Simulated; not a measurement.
The numbers below are computed, except where a source is named.
All-electron atom: Rn LXXVII in [He] 2s2 2p5.5 3p0.5 (fractional occupations, a model configuration). Level of theory: scalar-relativistic Kohn-Sham, r2SCAN, spin-polarised, spherical densities, finite nucleus; open shells are filled with parallel spins first (spin-orbit coupling, left out, can overturn this in heavy ions); meta-GGA in the generalised Kohn-Sham scheme; Fermi nuclear charge, rms radius 5.6915 fm (a radial shooting solver on a logarithmic mesh with Libxc functionals). Some entries of the table are withheld. Estimate them.

orbital,occ.,eigenvalue (eV),<r^2> (bohr^2),<1/r> (bohr^-1)
1s up,1,-106352.0,0.0003146,109.3
1s down,1,-106335.1,0.0003145,109.3
2s up,1,-25183.79,0.004591,26.17
2s down,1,-25164.60,0.004592,26.16
2p up,3,-22504.29,0.003932,22.56
2p down,2.5,-22479.26,0.003934,22.55
3s up,0,-10418.26,0.02550,10.60
3s down,0,-10358.52,0.02553,10.62
3p up,0.5,-9638.869,0.02552,9.573
3p down,0,-9580.127,0.02556,9.584
3d up,0,(1),0.01973,8.975
3d down,0,(2),0.01970,8.993
4p up,0,-5300.891,0.08879,5.255
4f up,0,-4994.532,0.05957,4.875

Answer. 
(1) 3d up eigenvalue (eV): -9105.051
(2) 3d down eigenvalue (eV): -9056.749

Run time: the run behind this needed 0.12 s of wall time on one thread (processor not recorded).
